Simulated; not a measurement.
Reaction (formal hydrolysis of a Ga–S bond): `C[O][Ga]([SH])[O]C` + H₂O → `C[O][Ga]([OH])[O]C` + H₂S

Gas-phase electronic energies from the program, PBE0-D4/def2-TZVP geometries. CBS: MP2 limit from def2 TZ/QZ plus the TZ coupled-cluster correction, frozen cores. This one scheme is used for every species. DFT in def2-TZVPP. For Ga outer-core shells are correlated without core-valence functions, which leaves a few kJ/mol of doubt a bond. Scalar relativity is left out up to krypton. Each species was taken in one conformer, which may not be the lowest.

CCSD(T)/CBS gives +0.41 eV.

(1) Another level gave +0.40 eV. Which?
A. r2SCAN-D4/def2-TZVPP
B. PBE-D4/def2-TZVPP
C. ωB97X-V/def2-TZVPP
D. HF/def2-TZVPP

Largest T1 diagnostic among the species: 0.014.

## Answers

(1) A. r2SCAN-D4 0.40, ωB97X-V 0.34, PBE-D4 0.44, HF/def2-TZVPP 0.29 eV.

The D4 term adds +0.06 eV with B3LYP and +0.03 eV with PBE0; it sums over pairs of atoms, weighted by their polarisabilities, and B3LYP, whose exchange is more repulsive, gets the larger term. In def2-TZVPP, CCSD(T) changes the Hartree–Fock value by +0.05 eV (the triples alone add +0.02 eV) and MP2 changes it by +0.08 eV.

B3LYP here is the variant with VWN-RPA as its local correlation; programs differ in this.

CCSD(T)/CBS has its own doubt, a few kJ/mol and more with outer-core shells, so smaller differences from it don't rank the levels.

Wall-clock times of runs on species here (3 to 13 atoms): PBE0-D4/def2-TZVPP single point (4 runs), 0.2 to 3.7 s each on 2 threads, plus one NVIDIA H100 GPU for 2 of the runs; PBE0-D4/def2-TZVP relaxation (4 runs), 0.6 to 92 s each on 2 threads, plus one NVIDIA H100 GPU for 2 of the runs. The processor was AMD EPYC 7R13 (where recorded). Some hosts and some GPUs were shared, and the program was a development build.
